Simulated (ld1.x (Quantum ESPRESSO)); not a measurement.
**An odd input for ld1.x (Quantum ESPRESSO) 7.5 (plutonium (Pu))**

Command:

```bash
ld1.x < Pu.in > Pu.out
```

Input:

```
&input
   title='Pu', zed=94., rel=1, dft='PBE', iswitch=3, dx=0.1,
   config='[Rn] 5f5 6d1 7s2 7p0',
   nld=4, rlderiv=4.05, eminld=-6.0, emaxld=5.0, deld=0.02
 /
 &inputp
   pseudotype=3, tm=.true., lloc=-1, rcloc=2.25,
   nlcc=.true., new_core_ps=.true., rcore=1.25,
   file_pseudopw='Pu.UPF', file_wfcaegen='ae.wfc', file_wfcncgen='nc.wfc', file_beta='beta', file_chi='chi', file_wfcusgen='us.wfc'
 /
8
6S  1  0   2.00   0.00  1.80  2.20  0.0
7S  2  0   2.00   0.00  1.80  2.20  0.0
6P  2  1   6.00   0.00  2.25  2.50  0.0
7P  3  1   0.00   0.00  2.25  2.50  0.0
6D  3  2   1.00   0.00  3.20  3.75  0.0
6D  3  2   0.00   0.60  3.20  3.75  0.0
5F  4  3   5.00   0.00  1.75  1.90  0.0
5F  4  3   0.00  -0.05  1.75  1.90  0.0
 &test
   configts(1)='5f5 6s2 6p6 6d1 7s2 7p0'
 /
```

Output (end):

```

      Wfc   6D  rcut= 3.514  Using Troullier-Martins method

      Wfc   5F  rcut= 1.928  Using Troullier-Martins method

      Wfc   5F  rcut= 1.928  Using Troullier-Martins method

       Warning: n=1, l=0 expected 0 nodes, found 1
       Setting wfc to zero for this iteration
       (This warning will only be printed once per wavefunction)

       Warning: n=2, l=1 expected 0 nodes, found 1
       Setting wfc to zero for this iteration
       (This warning will only be printed once per wavefunction)

       Zero norm: self consistency problem; state:  3 (l=  1, j=0.0)

     ------------------- End of pseudopotential generation -------------------

     Computing logarithmic derivative in   4.08759

       Warning: n=4, l=3 expected 0 nodes, found 1
       Setting wfc to zero for this iteration
       (This warning will only be printed once per wavefunction)

       Zero norm: self consistency problem; state:  1 (l=  3, j=0.0)
       Zero norm: self consistency problem; state:  3 (l=  1, j=0.0)

       Warning: n=3, l=2 expected 0 nodes, found 1
       Setting wfc to zero for this iteration
       (This warning will only be printed once per wavefunction)

       Zero norm: self consistency problem; state:  4 (l=  2, j=0.0)

     [... 2 repeated lines left out ...]
       (This warning will only be printed once per wavefunction)

       Zero norm: self consistency problem; state:  5 (l=  0, j=0.0)

 %%%%%%%%%%%%%%%%%%%%%%%%%%%%%%%%%%%%%%%%%%%%%%%%%%%%%%%%%%%%%%%%%%%%%%%%%%%%%%
     Error in routine chargeps (1):
     negative rho
 %%%%%%%%%%%%%%%%%%%%%%%%%%%%%%%%%%%%%%%%%%%%%%%%%%%%%%%%%%%%%%%%%%%%%%%%%%%%%%

     stopping ...
```

Task: This input was made by a single change from one that runs to its end. What was changed?

Result: The change: mesh step dx=0.1. The program stops in the test that follows the generation: "chargeps: negative rho".

Of two timed runs behind this (1 unconverged or failed), the shorter lasted 0.2 s of wall time and the longer 4.9 s, on one thread (processor not recorded).
